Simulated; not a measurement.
Results of a calculation; reference values are marked as such.
Question: The mean radii <r> (bohr) of the occupied orbitals of an atom or ion are listed with their occupations. Code: a radial shooting solver on a logarithmic mesh with Libxc functionals. Model: scalar-relativistic Kohn-Sham, r2SCAN, spin-polarised, spherical densities, finite nucleus; meta-GGA in the generalised Kohn-Sham scheme; Fermi nuclear charge, rms radius of each element as measured or else 0.836 A^(1/3) + 0.57 fm.

| orbital | occ. | <r> |
|---|---|---|
| 1s up | 1 | 0.01280 |
| 1s down | 1 | 0.01280 |
| 2s up | 1 | 0.05323 |
| 2s down | 1 | 0.05323 |
| 2p up | 3 | 0.05003 |
| 2p down | 3 | 0.05004 |
| 3s up | 1 | 0.1306 |
| 3s down | 1 | 0.1307 |
| 3p up | 3 | 0.1330 |
| 3p down | 1 | 0.1331 |

Name the element and its charge. Open shells, if any, are filled with parallel spins first.

Answer: Z = 96, curium, charge +80: Cm80+ in [Ne] 3s2 3p4. The 1s radius gives Z: for a bare nucleus <r> = (2 gamma + 1)/(2Z) with gamma = sqrt(1 - (Z/c)^2), 0.01264 bohr for Z = 96, and screening makes it slightly larger (0.01280 here). The occupations add up to 16, and the charge is Z minus that.

Timing: the run behind this took 0.11 s on one thread (processor not recorded).
